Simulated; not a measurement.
Results of a calculation; reference values are marked as such.
Re+, configuration [Xe] 4f14 5d5 6s1. Code: a radial shooting solver on a logarithmic mesh with Libxc functionals. Model: scalar-relativistic Kohn-Sham, BLYP, spin-polarised, spherical densities, point nucleus; open shells are filled with parallel spins first (spin-orbit coupling, left out, can overturn this in heavy ions).

Unscreened Slater integrals over Kohn-Sham orbitals (eV). They are taken over the spin-up orbitals.

integral,value
"F0(6s,6s)",8.7279
"F0(6s,5d)",10.086
"G2(6s,5d)",2.8889
"F0(6s,4f)",11.454
"G3(6s,4f)",0.34032
"F0(6s,5p)",10.823
"G1(6s,5p)",0.85192
"F0(5d,5d)",13.423
"F2(5d,5d)",6.8438
"F4(5d,5d)",4.4723
"F0(5d,4f)",17.596
"F2(5d,4f)",3.8561
"F4(5d,4f)",1.7748
"G1(5d,4f)",1.4102
"G3(5d,4f)",1.2393
"G5(5d,4f)",0.96829
"F0(5d,5p)",15.792
"F2(5d,5p)",7.4713
"G1(5d,5p)",8.7439
"G3(5d,5p)",5.3676
"F0(4f,4f)",43.037
"F2(4f,4f)",20.892
"F4(4f,4f)",13.199
"F6(4f,4f)",9.5224
"F0(4f,5p)",24.801
"F2(4f,5p)",7.8344
"G2(4f,5p)",3.3624
"G4(4f,5p)",2.7318
"F0(5p,5p)",20.208
"F2(5p,5p)",10.876

Derived for the open shells (J is the average intra-shell exchange parameter used in DFT+U). 5d: Racah B = F2/49 - 5 F4/441 = 0.08896 eV, C = 35 F4/441 = 0.3549 eV, C/B = 3.99, F4/F2 = 0.653, J = (F2 + F4)/14 = 0.8083 eV.

Cost: the calculation behind this took 0.34 s on one thread (processor not recorded).
